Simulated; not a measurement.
Minus the highest occupied eigenvalue as an estimate of the ionisation energy, Cf to Cf19+. The LB94 potential has the -1/r tail that LDA and GGA lack but no energy functional. Calculated with a radial shooting solver on a logarithmic mesh with Libxc functionals: non-relativistic Kohn-Sham, LB94 model potential, spin-polarised, spherical densities, point nucleus; open shells are filled with parallel spins first (spin-orbit coupling, left out, can overturn this in heavy ions); relativity is left out, which matters for an element this heavy.

| species | configuration | HOMO | -e(HOMO) (eV) | <r> (bohr) | IE, NIST (eV) | kind |
|---|---|---|---|---|---|---|
| Cf | [Rn] 5f10 7s2 | 7s down | 5.872 | 4.36 | 6.282 | exp. |
| Cf+ | [Rn] 5f10 7s1 | 7s up | 11.483 | 3.92 | 12.0 | semi-emp. |
| Cf2+ | [Rn] 5f10 | 5f down | 31.889 | 1.07 | 22.4 | semi-emp. |
| Cf3+ | [Rn] 5f9 | 5f down | 47.947 | 1.03 | 37.7 | semi-emp. |
| Cf4+ | [Rn] 5f8 | 5f down | 65.248 | 0.999 | 52 | theory |
| Cf5+ | [Rn] 5f7 | 6p down | 82.956 | 1.60 | 75 | theory |
| Cf6+ | [Rn] 5f6 | 6p down | 98.853 | 1.55 | 91 | theory |
| Cf7+ | [Rn] 5f5 | 6p down | 115.39 | 1.51 | 113 | theory |
| Cf8+ | [Rn] 5f4 | 6p down | 132.54 | 1.47 | 133 | theory |
| Cf9+ | [Hg] 5f7 6p2 | 6p up | 145.65 | 1.47 | 152 | theory |
| Cf10+ | [Hg] 5f6 6p2 | 6p up | 163.14 | 1.43 | 178 | theory |
| Cf11+ | [Hg] 5f5 6p2 | 6p up | 181.12 | 1.40 | 201 | theory |
| Cf12+ | [Hg] 5f4 6p2 | 6p up | 199.59 | 1.37 | 225 | theory |
| Cf13+ | [Hg] 5f3 6p2 | 6p up | 218.52 | 1.35 | 247 | theory |
| Cf14+ | [Hg] 5f3 6p1 | 6p up | 235.94 | 1.33 | 265 | theory |
| Cf15+ | [Hg] 5f3 | 6s down | 275.61 | 1.25 | 286 | theory |
| Cf16+ | [Hg] 5f2 | 6s down | 296.87 | 1.23 | 310 | theory |
| Cf17+ | [Hg] 5f1 | 6s down | 318.58 | 1.21 | 334 | theory |
| Cf18+ | [Hg] | 6s | 340.72 | 1.19 | 368 | theory |
| Cf19+ | [Xe] 4f14 5d10 6s1 | 6s up | 360.64 | 1.18 | 390 | theory |

Reference values: NIST Atomic Spectra Database (exp. = measured, semi-emp. = semi-empirical, theory = theoretical value adopted there). Relativity is left out here, which matters for elements this heavy. Open shells are spherical and high-spin; term and fine-structure splittings are not resolved. For the highly charged ions the gap to NIST does not measure LB94 alone. Relativity, which these runs lack, binds the s electron of Cf19+ more strongly by about 2.7 eV (Dirac minus Schroedinger energy of a one-electron ion with the same level; inner penetration adds to it), while NIST minus -e(HOMO) is 29.355 eV. Steps in the NIST column where removal passes from j = l + 1/2 to j = l - 1/2 have no counterpart in these runs.

Run times: 20 timed runs behind this took 0.28 to 5.5 s of wall time each (median 0.33 s), on one thread (processor not recorded).
